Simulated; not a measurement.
Results of a calculation; reference values are marked as such.
Ds IX, 102 electrons, occupied as [Rn] 5f13 6d3 (not the ground configuration).

Code: a radial shooting solver on a logarithmic mesh with Libxc functionals. Model: scalar-relativistic Kohn-Sham, r2SCAN, spin-polarised, spherical densities, finite nucleus; open shells are filled with parallel spins first (spin-orbit coupling, left out, can overturn this in heavy ions); meta-GGA in the generalised Kohn-Sham scheme; Fermi nuclear charge, rms radius 6.05 fm (estimated from 0.836 A^(1/3) + 0.57 fm).

Energy parts (eV):
part                       energy
total                 -1215338.14
kinetic                1583798.09
electron-nucleus      -3204700.84
Hartree                 423366.14
exchange-correlation    -17801.52

Orbitals (lengths in bohr, moments of r in powers of bohr; <r^-3> diverges for s and p1/2):
orbital	occ.	eigenvalue (eV)	<r^-3>
1s up	1	-183224.6	-
1s down	1	-183224.7	-
2s up	1	-37103.54	-
2s down	1	-37103.29	-
2p up	3	-28268.38	106500
2p down	3	-28268.14	106500
3s up	1	-9997.644	-
3s down	1	-9997.241	-
3p up	3	-7628.697	27840
3p down	3	-7628.236	27840
3d up	5	-6129.206	2504
3d down	5	-6128.735	2504
4s up	1	-2917.210	-
4s down	1	-2916.882	-
4p up	3	-2148.465	8031
4p down	3	-2148.280	8028
4d up	5	-1575.048	680.0
4d down	5	-1574.775	679.8
4f up	7	-1035.438	159.0
4f down	7	-1034.972	159.0
5s up	1	-828.7956	-
5s down	1	-827.4310	-
5p up	3	-575.9857	2235
5p down	3	-574.4549	2236
5d up	5	-368.1434	167.7
5d down	5	-366.5911	167.7
5f up	7	-175.9251	28.38
5f down	6	-174.1450	28.54
6s up	1	-236.1029	-
6s down	1	-234.0196	-
6p up	3	-166.1251	475.4
6p down	3	-162.8311	489.8
6d up	3	-107.9503	28.50
6d down	0	-103.5660	29.38

The highest occupied level is 6d up at -107.95 eV. The density falls to 0.001 e/bohr^3 at r = 2.81 bohr. The electron density at the nucleus is 3.361e+07 e/bohr^3 (large components only). Summed over all electrons, <r^2> = 35.63 bohr^2, which gives a Langevin (diamagnetic) susceptibility term of -28.2 x 10^-6 cm^3/mol. Spin moment in Bohr magnetons: 4. The spin density at the nucleus is -243.7 e/bohr^3 (1s -0.7, 2s -24.0, 3s -19.5, 4s 64.0, 5s -74.9, 6s -188.6).

Cost: the run behind this took 0.44 s of wall time on one thread (processor not recorded).
